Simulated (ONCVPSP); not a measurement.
# Scattering properties, ONCV potential for Tb

```json
{"Element": "terbium", "Generator": "ONCVPSP 4.0.1", "Type": "optimised norm-conserving Vanderbilt (ONCV)", "Functional": "PBEsol", "Relativity": "non-relativistic", "Frozen core": "[Kr] 4d10", "Valence charge": "19", "Reference configuration": "4f9 5s2 5p6 6s2", "Partial waves": "5s+6s: rc 2.55 bohr, ncon 3, nbas 5, qcut 5.7 1/bohr, 3 projectors, debl 2.1 Ha; 5p: rc 2.25 bohr, ncon 4, nbas 7, qcut 6.2 1/bohr, 2 projectors, debl 2.8 Ha; d scattering state at 0.06 Ha: rc 2.50 bohr, ncon 4, nbas 7, qcut 3.3 1/bohr, 2 projectors, debl 2.6 Ha; 4f: rc 1.25 bohr, ncon 4, nbas 9, qcut 12.9 1/bohr, 2 projectors, debl 1.6 Ha", "Local potential": "polynomial inside 1.10 bohr (lpopt 5, dvloc0 0 Ha)", "Core correction": "Teter function, fcfact 2.6, rcfact 1.2"}
```

In the d channel the program set the typed energies aside and used 0.050, 2.650 Ha.

The phase is arctan(r·R′/R) of the radial function R(r), unwrapped; energies in Ha, scanned from -3 to 5 Ha. A pole is an energy at which the radial function vanishes at the test radius. The pseudo phase is shifted by a multiple of π to meet the all-electron one at the reference energy, and phase errors are pseudo minus all-electron; the curves can meet again beyond the range given. Levels narrower than the energy grid can be missing from the lists of poles. Where the grid stepped over a known ghost or core level, its pole and its step of π were put in at the level’s energy.

Task: For each channel, where are the poles, and over which energies does the pseudopotential scatter like the atom?

Result:

| channel | radius (bohr) | reference energy (Ha) | poles, all-electron | poles, pseudo | unbroken range about the reference energy with phases within 0.05 rad | phase error 1 Ha above the reference energy (rad) |
| --- | --- | --- | --- | --- | --- | --- |
| s | 2.58 | -0.13 | -1.41, 2.37 | -1.41, -0.43, 2.37 | above -0.4 | +0.000 |
| p | 2.28 | -0.88 | -0.46, 4.55 | -0.46, 4.11 | below 4.2 | -0.000 |
| d | 2.54 | 0.05 | 0.60, 4.48 | 0.60, 3.78, 4.56 | below 3.8 | +0.001 |
| f | 1.27 | -0.25 | 0.48 | 0.48 | the whole range | +0.000 |

Note: ghosts flagged at negative energy: s at -11.6 eV; GHOST(+) flagged for d at 103.3 eV, p at 121.6 eV. A true bound ghost makes a file unfit for plane-wave use.

Phases in the d channel:

```tsv
E (Ha)	all-electron	pseudo
-2.98	1.371	1.371
-2.54	1.349	1.349
-2.10	1.318	1.318
-1.66	1.271	1.271
-1.22	1.186	1.186
-0.78	0.979	0.979
-0.34	0.032	0.032
0.10	-1.253	-1.253
0.54	-1.546	-1.546
0.98	-1.700	-1.700
1.42	-1.890	-1.889
1.86	-2.469	-2.466
2.30	-3.995	-3.995
2.74	-4.424	-4.424
3.18	-4.559	-4.559
3.62	-4.629	-4.632
4.06	-4.676	-7.812
4.50	-4.714	-7.849
4.94	-4.750	-7.882
```

Timing: the ONCVPSP run behind this took 7.2 s on one thread (processor not recorded).
